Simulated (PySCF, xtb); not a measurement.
Ga(F)2(OH)(SH2) (F₂GaH₃OS), SMILES S.[OH][Ga]([F])[F] (of its parts, which are bonded in the computed structure), neutral, multiplicity 1. The values are those of a single conformer.

Harmonic wavenumbers (cm⁻¹) from GFN2-xTB run with xtb 6.7.1 at its own minimum, in rising order: 26, 71, 109, 138, 147, 172, 211, 250, 427, 467, 484, 498, 534, 657, 1099, 2370, 2381, 3654.

Question: What does PBE0-D3(BJ)/def2-SVP run with PySCF give at its own minimum? (The exact figures need the calculation; the answer reports its results.)

Answer: 59, 99, 126, 172, 181, 194, 213, 244, 444, 490, 649, 722, 735, 825, 1182, 2697, 2719, 3915. Paired by order, the mean absolute difference is 110 cm⁻¹ and the zero-point energies are 19.6 and 22.4 kcal/mol.
